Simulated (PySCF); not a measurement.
Ionisation energy of Rn²⁺ by level of theory

Rn²⁺ [Xe] 4f14 5d10 6s2 6p4 (3P) → Rn³⁺ [Xe] 4f14 5d10 6s2 6p3 (4S), as a difference of total energies. All numbers are calculated (PySCF 2.14, a scalar-relativistic core potential, in aug-cc-pV5Z-PP with ECP60MDF). Correlated levels: valence: 5s2 5p6 5d10 frozen. The calculations carry no spin-orbit coupling.

**Question.** Order these methods by the ionisation energy they give, lowest first.
A. BLYP
B. SCS-MP2 (valence)
C. MP2 (valence)
D. LDA

**Answer.** C (28.332 eV), B (28.430 eV), A (28.697 eV), D (29.044 eV).

Spin-orbit coupling is strong in these open shells (close to jj coupling). The scalar numbers leave it out and a first-order estimate fails, so it can dominate the gap to the real levels.

For comparison: 29.4 ± 1 eV (semi-empirical (NIST evaluation); NIST Atomic Spectra Database, ionization energies).
